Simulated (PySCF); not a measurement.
C₃H₈OSi₂, SMILES CO[Si@@H]1C=C[SiH2]1.

Geometry: B3LYP-D3(BJ)/def2-SVP. The structure was generated by enumeration; whether it is a known compound was not checked. One conformer was computed; it need not be the lowest.

Vertical ionisation energy (IE) and electron affinity (EA) in eV. Rows of orbital energies are one-electron estimates. Where ΔSCF, EOM or ADC give a negative EA the extra electron is unbound and the value depends on the basis.

| level | IE | EA |
|---|---|---|
| −ε(HOMO), −ε(LUMO), B3LYP/def2-TZVP (PySCF) | 7.25 | 0.97 |
| −ε(HOMO), −ε(LUMO), PBE/def2-TZVP (PySCF) | 6.25 | 1.81 |
